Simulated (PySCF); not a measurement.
Compound: C3H12Ge2Si.
Atom-mapped SMILES: `[CH2:1]=[CH:2][CH2:3][SiH2:4][GeH2:5][GeH3:6]` (hydrogens: H7, H8 on C1; H9 on C2; H10, H11 on C3; H12, H13 on Si4; H14, H15 on Ge5; H16, H17, H18 on Ge6)

Method: PySCF 2.14.0, PBE0-D3(BJ)/def2-SVP geometry optimisation, gas phase; density fitting, grid level 1; the optimiser is geomeTRIC in internal coordinates, started from a GFN2-xTB structure with every atom displaced at random (about 0.01 Å).

Step 0: E = -124179.9384 eV
```
atom  x, y, z in Å  |  force x, y, z in eV/Å
C1     -2.4638    0.9606    0.5523   -1.439   1.857   1.455
C2     -1.4836    0.5093   -0.1662    1.670  -0.900  -1.178
C3     -1.4983   -0.7949   -0.8795    1.175  -0.007   0.975
Si4    -0.3630   -2.0620    0.0636   -1.473   0.742  -0.400
Ge5     1.8132   -1.2727    0.1962    0.480   0.328   0.466
Ge6     2.3729    0.9330   -0.5491   -0.142   0.206   0.006
H7     -3.4016    0.4435    0.6433   -0.626  -0.455   0.065
H8     -2.4131    1.9386    1.0535    0.070  -0.238  -0.021
H9     -0.5577    1.0905   -0.2259    0.060   0.089  -0.069
H10    -1.0834   -0.6674   -1.8702    0.194  -0.075  -0.767
H11    -2.5043   -1.1764   -0.9497   -0.681  -0.432  -0.104
H12    -0.9579   -2.2638    1.4112    0.070  -0.013   0.190
H13    -0.4639   -3.3236   -0.6728    0.204  -0.609  -0.250
H14     2.7592   -2.1979   -0.4970    0.482  -0.601  -0.690
H15     2.3535   -1.3796    1.6180   -0.063   0.094   0.453
H16     3.8405    1.1752   -0.7839    0.722  -0.215  -0.006
H17     1.7256    1.3188   -1.8512   -0.431  -0.020  -0.670
H18     1.9638    2.0362    0.3990   -0.273   0.249   0.544
```

Step 1: E = -124180.2472 eV
```
atom  x, y, z in Å  |  force x, y, z in eV/Å
C1     -2.5177    1.0178    0.5857    0.170  -0.317  -0.165
C2     -1.4923    0.5695   -0.1498   -0.176   0.170   0.160
C3     -1.4425   -0.7288   -0.8773   -0.059  -0.259  -0.140
Si4    -0.3840   -2.0377    0.0210    0.160   0.123   0.070
Ge5     1.9044   -1.3279    0.2395    0.254  -0.235   0.000
Ge6     2.3285    0.9176   -0.5918    0.115   0.219  -0.091
H7     -3.4420    0.4374    0.6839    0.012   0.038   0.016
H8     -2.4564    1.9627    1.1220   -0.021   0.150   0.039
H9     -0.5961    1.1977   -0.2150    0.039   0.005   0.011
H10    -1.0170   -0.6046   -1.8913   -0.065   0.001   0.077
H11    -2.4566   -1.1584   -0.9914    0.130   0.055  -0.010
H12    -0.9354   -2.2593    1.3926   -0.028  -0.014  -0.007
H13    -0.3870   -3.3453   -0.7118   -0.070   0.062  -0.038
H14     2.8765   -2.2998   -0.5190   -0.301   0.242   0.145
H15     2.3571   -1.3639    1.7272   -0.086   0.020  -0.174
H16     3.8573    1.1311   -0.7853   -0.238  -0.021   0.022
H17     1.6277    1.1716   -1.9599    0.103  -0.070   0.231
H18     1.8139    1.9875    0.4126    0.062  -0.168  -0.147
```

**Question.** Estimate the geometry and energy of step 2. (The exact step hangs on the optimiser's Hessian estimate; all steps are aligned on step 1, rigid shifts and turns removed.)

**Answer.** E = -124180.2672 eV, largest force 0.141 eV/Å
```
atom  x, y, z in Å  |  force x, y, z in eV/Å
C1     -2.5391    0.9899    0.5877    0.069   0.092   0.030
C2     -1.5022    0.5752   -0.1451   -0.139  -0.017   0.019
C3     -1.4404   -0.7240   -0.8741    0.058  -0.092  -0.055
Si4    -0.3774   -2.0156    0.0292    0.100   0.048   0.050
Ge5     1.9094   -1.3209    0.2408    0.024  -0.016  -0.002
Ge6     2.3632    0.9136   -0.5955    0.028   0.015  -0.003
H7     -3.4514    0.3929    0.6899    0.012  -0.005  -0.021
H8     -2.5099    1.9490    1.1106   -0.014  -0.008   0.021
H9     -0.6158    1.2192   -0.2065   -0.007  -0.008  -0.009
H10    -1.0203   -0.5968   -1.8870   -0.009   0.007   0.005
H11    -2.4471   -1.1607   -0.9883    0.015   0.014  -0.006
H12    -0.9355   -2.2410    1.3979   -0.015  -0.012  -0.007
H13    -0.3992   -3.3132   -0.7167   -0.025  -0.002  -0.021
H14     2.8417   -2.2906   -0.5201   -0.050   0.004  -0.019
H15     2.3603   -1.3615    1.7159   -0.021   0.005   0.013
H16     3.8777    1.1124   -0.7987   -0.003  -0.002   0.002
H17     1.6604    1.1589   -1.9458   -0.010  -0.019  -0.003
H18     1.8641    1.9804    0.3976   -0.013  -0.003   0.008
```

The energy changes by -0.0200 eV. The first-order estimate −F·Δx gives -0.0382 eV and the mean of the old and new forces, exact on a quadratic surface, -0.0198 eV. The step makes an angle of 74° with the force vector and moves no atom by more than 0.056 Å.

The cost below is that of the whole optimisation. Time: 2.8 min; peak memory 0.88 GiB. Hardware: an Arm Neoverse V1 with one thread, no GPU (shared host).
